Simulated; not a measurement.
# Group exchange: C3H8S + C2H9NSi2 → C3H10SSi + C2H7NSi

Species: C3H8S (2-propanethiol) `CC(C)S`, singlet; C2H9NSi2 `C=C[SiH2]N[SiH3]`, singlet; C3H10SSi `CC(C)S[SiH3]`, singlet; C2H7NSi `C=C[SiH2]N`, singlet. The partners trade H for SiH3: S–H and N–SiH3 bonds give way to S–SiH3 and N–H.

Shapes, held fixed at every level: PBE0-D4/def2-TZVP. Flexible molecules stand in one conformer, not always the lowest. Programs: an electronic-structure code. Electronic energies: no zero-point or thermal term.

**Question.** Estimate ΔE of this reaction.

**Answer.** The highest level, CCSD(T)/CBS estimate, gives ΔE = +1.8 kJ/mol; the levels span -5.8 to +14.4. That is about zero within the method's error. They disagree on the sign: 5 of 7 are positive. The column of differences is taken from that level and isn't an error. No measured value is set beside it here. The CBS estimate extrapolates MP2 from def2-TZVPP and def2-QZVPP and adds CCSD(T) − MP2 in the triple-zeta set, cores frozen.

```tsv
level	kind	ΔE (kJ/mol)	less CCSD(T)/CBS estimate
HF/def2-TZVPP	Hartree–Fock	+14.4	+12.6
r2SCAN-D4/def2-TZVPP	meta-GGA	-3.9	-5.7
PBE0-D4/def2-TZVPP	global hybrid	-5.8	-7.6
wB97X-V/def2-TZVPP	range-separated hybrid	+1.6	-0.2
B2PLYP/def2-TZVPP	double hybrid	+4.1	+2.3
MP2/def2-TZVPP	perturbation theory	+2.1	+0.3
CCSD(T)/CBS estimate	coupled cluster or CI	+1.8	0.0
```

Time and hardware: 23 of the runs behind this (inputs of 11 to 15 atoms) took 1.8 s to 11 min of wall time each (median 6.5 s), on 2 to 4 threads of AMD EPYC 7R13 or Arm Neoverse V2 (where recorded), plus one NVIDIA H100 GPU for 5 of the runs. Some hosts and some GPUs were shared, so the times are rough. The program was a development build.
